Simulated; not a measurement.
Job for the program: R-CCSD(T)/cc-pVDZ on CH7BO (SMILES BC.O), a point of a bond scan (R = 0.967 Å).

Input:
```yaml
crystal:
  periodic: [false, false, false]
  atoms:
    - {symbol: B, position_ang: [0.67230456, -0.24457985, -0.23167680]}
    - {symbol: H, position_ang: [1.31794256, -0.97935270, 0.46836764]}
    - {symbol: H, position_ang: [1.32603407, 0.52453290, -0.89494853]}
    - {symbol: C, position_ang: [-0.64248602, -0.83071409, -0.90081973]}
    - {symbol: H, position_ang: [-1.27088099, -0.07313833, -1.38419895]}
    - {symbol: H, position_ang: [-1.26912320, -1.39563636, -0.20494978]}
    - {symbol: H, position_ang: [-0.34904936, -1.52575781, -1.69518252]}
    - {symbol: O, position_ang: [0.04800893, 0.85380800, 1.02715023]}
    - {symbol: H, position_ang: [-0.45284351, 1.56013533, 0.59703885]}
    - {symbol: H, position_ang: [0.80724234, 1.26593675, 1.45997373]}
basis:
  gaussian:
    orbitals: cc-pVDZ
    pivot_positions_ang: [[0.67230456, -0.24457985, -0.23167680], [1.31794256, -0.97935270, 0.46836764], [1.32603407, 0.52453290, -0.89494853], [-0.64248602, -0.83071409, -0.90081973], [-1.27088099, -0.07313833, -1.38419895], [-1.26912320, -1.39563636, -0.20494978], [-0.34904936, -1.52575781, -1.69518252], [0.04800893, 0.85380800, 1.02715023], [-0.45284351, 1.56013533, 0.59703885], [0.80724234, 1.26593675, 1.45997373]]
magnetization: {spin_polarized: false}
correlation: {method: ccsd_t, electrons: outside_noble_gas}
scf: {lower_state_search: off}
output: {orbitals: {seedname: ./end}}
```

Output:

```
WARN dft: RAYON_NUM_THREADS=1 ignored (pool sized by the plan → 1); use --threads N
Functional definition: HF
these checks for a lower state are left out or cut short: stability, starts, cluster_reference, orbital_swaps, neighbouring_geometries, increment
integrals: 0.06 GiB planned
811 factors; integrals over basis functions are off by at most 2.7e-4 eV
mean field: 0.13 GiB planned
mean field evaluation 1: about -3847.3131 eV, gradient 3.2e1 eV
mean field evaluation 2: about -3847.3127 eV, gradient 3.2e1 eV
mean field evaluation 4: about -3849.8971 eV, gradient 3.2e0 eV
mean field evaluation 8: about -3849.9300 eV, gradient 4.5e-2 eV
mean field -3849.93000530 eV, -141.4823181185 hartree, gradient 1.3e-6 eV, S^2 0.000000; 0 other end points of the search recorded, 0 dependent functions left out
3 core orbitals not correlated
reference -3849.93000530 eV, -141.4823181185 hartree; 10, 10 occupied and 64, 64 virtual orbitals, 811 factors
second order -12.32696833 eV of doubles, -0.00000000 eV of singles
coupled cluster: 0.21 GiB planned
cycle   1  -13.10665186 eV  change   -7.8e-1 eV  update   7.0e-2
cycle   2  -13.45097468 eV  change   -3.4e-1 eV  update   2.0e-2
cycle   3  -13.50021909 eV  change   -4.9e-2 eV  update   7.5e-3
cycle   4  -13.49937083 eV  change    8.5e-4 eV  update   1.8e-3
cycle   5  -13.49978395 eV  change   -4.1e-4 eV  update   5.6e-4
cycle   6  -13.49978186 eV  change    2.1e-6 eV  update   1.7e-4
cycle   7  -13.49972069 eV  change    6.1e-5 eV  update   6.2e-5
cycle   8  -13.49972125 eV  change   -5.7e-7 eV  update   2.3e-5
perturbative correction -0.30462146 eV, -0.0111946321 hartree
Total energy: -3863.73434801 eV, -141.9896183562 hartree
Checks for a lower state left out: stability, starts, cluster_reference, orbital_swaps, neighbouring_geometries, increment
```

The run converged.

Cost: about 2.7 core-seconds (a rough figure).
